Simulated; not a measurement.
Results of a calculation; reference values are marked as such.
Species: No+. Configuration: [Rn] 5f14 7s1 (the NIST ground configuration). Level of theory: scalar-relativistic Kohn-Sham, LDA (Slater exchange, Perdew-Wang correlation), spin-unpolarised, spherical densities, point nucleus (a radial shooting solver on a logarithmic mesh with Libxc functionals).

Local quantities along the radius. ELF = 1/(1 + alpha^2) is the electron localisation function; alpha = (tau - tau_W)/tau_unif compares the Pauli kinetic energy density with that of the uniform gas. tau is taken from the large components.

```
   r/bohr * ELF (the largest magnitude, 1, reaches the edge; | marks zero)
0.0009488 |                                                      *
 0.001317 |                                                      *
 0.001828 |                                                      *
 0.002538 |                                                      *
 0.003524 |                                                      *
 0.004931 |                                                     *
 0.006845 |                                                   *
 0.009502 |                                        *
  0.01319 |                      *
  0.01831 |                   *
  0.02542 |                                *
  0.03529 |                                        *
  0.04898 |                             *
    0.068 |                   *
  0.09439 |                                  *
    0.131 |                                *
   0.1819 |                  *
   0.2545 |                                     *
   0.3534 |                           *
   0.4905 |                    *
   0.6809 |                                  *
   0.9453 |                         *
    1.312 |                          *
    1.822 |                      *
    2.529 |       *
     3.51 |     *
    4.873 |                  *
    6.765 |                        *
    9.391 |     *
```

On this mesh the ELF has minima near r = 0.015, 0.068, 0.18, 0.41, 3.0 bohr, which separate the shells, and maxima near 0.035 (0.75), 0.11 (0.70), 0.25 (0.69), 0.68 (0.63), 1.5 (0.50), 5.8 (0.46).

The run behind this took 0.29 s (wall time) on one thread (processor not recorded).
